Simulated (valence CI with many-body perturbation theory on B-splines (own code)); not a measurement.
## E1 transitions of Fl⁸¹⁺

Level of theory: valence CI with perturbative core correlation (CI+MBPT): five valence electrons over a frozen Dirac-Fock core [Ar] 3d10, radial functions for each j: 11 s, 11 p, 10 d, 8 f, 5 g, 2 h, with the one-electron correlation potential Σ1 (screened to all orders), the two-electron term Σ2, the three-electron term Σ3, Breit, model QED; selected single and double excitations, second order for the rest, scaled by the run's own slope (own B-spline code, finite nucleus).

The last digits are not significant, and no measured levels were compared; by estimate large intervals hold to a few tenths of a per cent, small ones and those within an open d or f shell to about a per cent. Among the levels kept, up to 2300 cm⁻¹ of a level comes from second order outside the variational space, and about a tenth of that is noise between levels of different J, which matters for small intervals. The start configuration was taken from a lighter ion of the sequence.

Lines 201 to 250 of 600 in falling wavelength, among levels below 186.20 Ry, chosen from the strongest by gf and those to the six lowest levels. Wavelengths and rates use the calculated energies. Electric multipoles are in the length gauge, E1 and E2 with the static RPA response of the core. Weak lines are less certain than strong ones. Lines between different terms over intervals too small for the method are left out, as are lines whose strength nearly cancels. Where a level lies close to another of its J and parity, the split of strength between their lines is uncertain. The highest levels of a list are the least certain.

Levels are named by their leading jj configuration (3d3/2^4 stands for four electrons in 3d with j = 3/2), which in mixed levels can hold well under half, so a name can repeat and another be missing. Letters in brackets count levels of one name in rising energy.

```csv
λ vac (Å),Upper,Lower,A (s⁻¹),S (a.u.)
31.36,(4s^2 4p1/2 4d3/2 4f7/2) J=5/2 [b],(4s^2 4p1/2 4p3/2 4f5/2) J=3/2 [b],1.73e+11,1.58e-02
31.35,(4s^2 4p1/2 4d5/2 4f7/2) J=9/2 [b],(4s^2 4p1/2 4d5/2^2) J=9/2,1.04e+11,1.58e-02
31.34,(4s^2 4p1/2 4p3/2 4f7/2) J=7/2 [b],(4s^2 4p1/2 4p3/2 4d5/2) J=5/2 [a],2.81e+11,3.41e-02
31.33,(4s 4p1/2^2 4d3/2 4f7/2) J=9/2 [a],(4s 4p1/2^2 4d3/2 4d5/2) J=7/2 [a],5.40e+11,8.20e-02
31.29,(4s^2 4p1/2 4d3/2 4f7/2) J=5/2 [a],(4s^2 4p1/2 4d3/2 4d5/2) J=5/2 [a],2.95e+11,2.68e-02
31.29,(4s^2 4p1/2 4d5/2 4f7/2) J=7/2 [b],(4s^2 4p1/2 4d5/2^2) J=9/2,9.85e+10,1.19e-02
31.28,(4s 4p1/2^2 4p3/2 4f7/2) J=7/2 [b],(4s 4p1/2^2 4p3/2 4d5/2) J=7/2 [b],8.09e+10,9.78e-03
31.28,(4s^2 4p1/2 4d5/2 4f7/2) J=11/2 [b],(4s^2 4p1/2 4d5/2^2) J=9/2,1.73e+12,3.14e-01
31.27,(4s 4p1/2^2 4d3/2 4f7/2) J=3/2,(4s 4p1/2^2 4d3/2 4d5/2) J=3/2 [b],1.65e+11,9.95e-03
31.24,(4s 4p1/2^2 4p3/2 4f7/2) J=9/2 [b],(4s 4p1/2^2 4p3/2 4d5/2) J=7/2 [b],6.62e+11,9.96e-02
31.18,(4s 4p1/2^2 4p3/2 4f7/2) J=3/2,(4s 4p1/2^2 4p3/2 4d5/2) J=3/2 [a],3.08e+11,1.84e-02
31.14,(4s^2 4p1/2 4d3/2 4f7/2) J=11/2,(4s^2 4p1/2 4d3/2 4d5/2) J=9/2,5.69e+11,1.02e-01
31.13,(4s^2 4p1/2 4d3/2 4f7/2) J=7/2 [b],(4s^2 4p1/2 4p3/2 4f5/2) J=5/2 [b],3.10e+11,3.69e-02
31.12,(4s 4p1/2^2 4p3/2 4f7/2) J=5/2 [a],(4s 4p1/2^2 4p3/2 4d5/2) J=5/2 [a],2.40e+11,2.14e-02
31.08,(4s^2 4p1/2 4d5/2 4f7/2) J=9/2 [b],(4s^2 4p1/2 4d5/2^2) J=7/2,2.07e+12,3.06e-01
31.07,(4s 4p1/2^2 4d3/2 4f7/2) J=5/2 [a],(4s 4p1/2^2 4d3/2 4d5/2) J=5/2 [a],8.72e+10,7.74e-03
31.03,(4s^2 4p1/2 4d5/2 4f7/2) J=5/2 [b],(4s^2 4p1/2 4d5/2^2) J=7/2,8.89e+10,7.86e-03
30.85,(4s^2 4p1/2 4p3/2 4f7/2) J=11/2,(4s^2 4p1/2 4p3/2 4d5/2) J=9/2,8.89e+11,1.55e-01
30.85,(4s 4p1/2^2 4d3/2 4f7/2) J=11/2,(4s 4p1/2^2 4d3/2 4d5/2) J=9/2,4.96e+11,8.62e-02
30.70,(4s^2 4p1/2 4p3/2 4f7/2) J=9/2 [b],(4s^2 4p1/2 4p3/2 4d5/2) J=9/2,2.18e+11,3.11e-02
30.68,(4s 4p1/2^2 4p3/2 4f7/2) J=11/2,(4s 4p1/2^2 4p3/2 4d5/2) J=9/2,8.19e+11,1.40e-01
30.68,(4s^2 4p1/2 4d3/2 4f7/2) J=9/2 [b],(4s^2 4p1/2 4p3/2 4f5/2) J=7/2 [b],4.97e+11,7.08e-02
30.65,(4s^2 4p1/2 4d5/2 4f7/2) J=3/2 [b],(4s^2 4p1/2 4d5/2^2) J=5/2,2.53e+11,1.44e-02
30.63,(4s^2 4p1/2 4p3/2 4f7/2) J=9/2 [a],(4s^2 4p1/2 4p3/2 4d5/2) J=7/2 [a],1.01e+12,1.43e-01
30.50,(4s 4p1/2^2 4d3/2 4f7/2) J=7/2 [b],(4s 4p1/2^2 4d3/2 4d5/2) J=7/2 [a],8.69e+10,9.74e-03
30.47,(4s^2 4p1/2 4p3/2 4f7/2) J=5/2 [b],(4s^2 4p1/2 4p3/2 4d5/2) J=5/2 [a],2.91e+11,2.44e-02
30.44,(4s^2 4p1/2 4p3/2 4f7/2) J=7/2 [a],(4s^2 4p1/2 4p3/2 4d5/2) J=7/2 [a],1.22e+11,1.35e-02
30.39,(4s 4p1/2^2 4p3/2 4f7/2) J=9/2 [b],(4s 4p1/2^2 4p3/2 4d5/2) J=7/2 [a],2.05e+11,2.84e-02
30.26,(4s 4p1/2^2 4p3/2 4f7/2) J=9/2 [a],(4s 4p1/2^2 4p3/2 4d5/2) J=9/2,2.06e+11,2.81e-02
30.06,(4s^2 4p1/2 4p3/2 4f7/2) J=3/2,(4s^2 4p1/2 4p3/2 4d5/2) J=3/2 [a],2.51e+11,1.35e-02
30.05,(4s^2 4p1/2 4p3/2 4f7/2) J=7/2 [b],(4s^2 4p1/2 4p3/2 4d5/2) J=7/2 [a],8.21e+10,8.80e-03
26.85,(4s^2 4p1/2 4d5/2 4f5/2) J=9/2 [b],(4s^2 4p1/2 4p3/2 4f7/2) J=7/2 [a],1.38e+11,1.32e-02
25.67,(4s 4p1/2^2 4d5/2^2) J=5/2,(4s 4p1/2^2 4p3/2 4d5/2) J=3/2 [b],8.58e+11,4.29e-02
25.62,(4s 4p1/2^2 4d3/2 4d5/2) J=7/2 [b],(4s 4p1/2^2 4p3/2 4d3/2) J=5/2 [b],4.12e+11,2.74e-02
25.54,(4s^2 4p1/2 4d5/2 4f5/2) J=9/2 [a],(4s^2 4p1/2 4p3/2 4f5/2) J=9/2,1.53e+11,1.26e-02
25.51,(4s 4p1/2^2 4p3/2 4d5/2) J=3/2 [a],(4s 4p1/2^2 4p3/2^2) J=3/2,1.00e+12,3.29e-02
25.50,(4s^2 4p1/2 4d5/2 4f5/2) J=7/2 [a],(4s^2 4p1/2 4p3/2 4f5/2) J=9/2,1.34e+11,8.78e-03
25.48,(4s^2 4p1/2 4d5/2 4f5/2) J=5/2 [b],(4s^2 4p1/2 4d3/2 4d5/2) J=7/2 [b],1.44e+11,7.05e-03
25.44,(4s 4p1/2^2 4p3/2 4d5/2) J=3/2 [a],(4s 4p1/2^2 4p3/2^2) J=1/2,2.35e+11,7.63e-03
25.42,(4s^2 4p1/2 4d5/2 4f7/2) J=11/2 [a],(4s^2 4p1/2 4p3/2 4f7/2) J=9/2 [b],1.73e+11,1.68e-02
25.41,(4s^2 4p1/2 4d3/2 4f5/2) J=3/2 [a],(4s^2 4p1/2 4d3/2^2) J=3/2,5.39e+11,1.75e-02
25.39,(4s 4p1/2^2 4d5/2^2) J=9/2,(4s 4p1/2^2 4p3/2 4d5/2) J=7/2 [b],1.27e+12,1.03e-01
25.37,(4s 4p1/2^2 4d3/2 4d5/2) J=5/2 [b],(4s 4p1/2^2 4p3/2 4d3/2) J=5/2 [b],5.32e+11,2.57e-02
25.31,(4s^2 4p1/2 4d5/2 4f7/2) J=11/2 [a],(4s^2 4p1/2 4p3/2 4f7/2) J=11/2,6.61e+10,6.35e-03
25.27,(4s 4p1/2^2 4d5/2^2) J=7/2,(4s 4p1/2^2 4p3/2 4d5/2) J=5/2 [b],3.64e+12,2.32e-01
25.26,(4s^2 4p1/2 4d5/2^2) J=3/2,(4s^2 4p1/2 4p3/2 4d5/2) J=1/2,1.37e+12,4.37e-02
25.25,(4s 4p1/2^2 4d5/2^2) J=3/2,(4s 4p1/2^2 4p3/2 4d5/2) J=5/2 [b],6.29e+11,2.00e-02
25.22,(4s 4p1/2^2 4d3/2 4d5/2) J=7/2 [a],(4s 4p1/2^2 4p3/2 4d3/2) J=7/2,3.81e+11,2.42e-02
25.21,(4s^2 4p1/2 4d5/2 4f5/2) J=9/2 [b],(4s^2 4p1/2 4d3/2 4d5/2) J=7/2 [b],3.87e+12,3.06e-01
25.20,(4s^2 4p1/2 4d5/2^2) J=7/2,(4s^2 4p1/2 4p3/2 4d5/2) J=7/2 [b],1.96e+11,1.24e-02
```

Time and hardware: the calculation behind this took 4.3 min on one thread of Arm Neoverse V1. The host was shared with other jobs, which can slow a run.
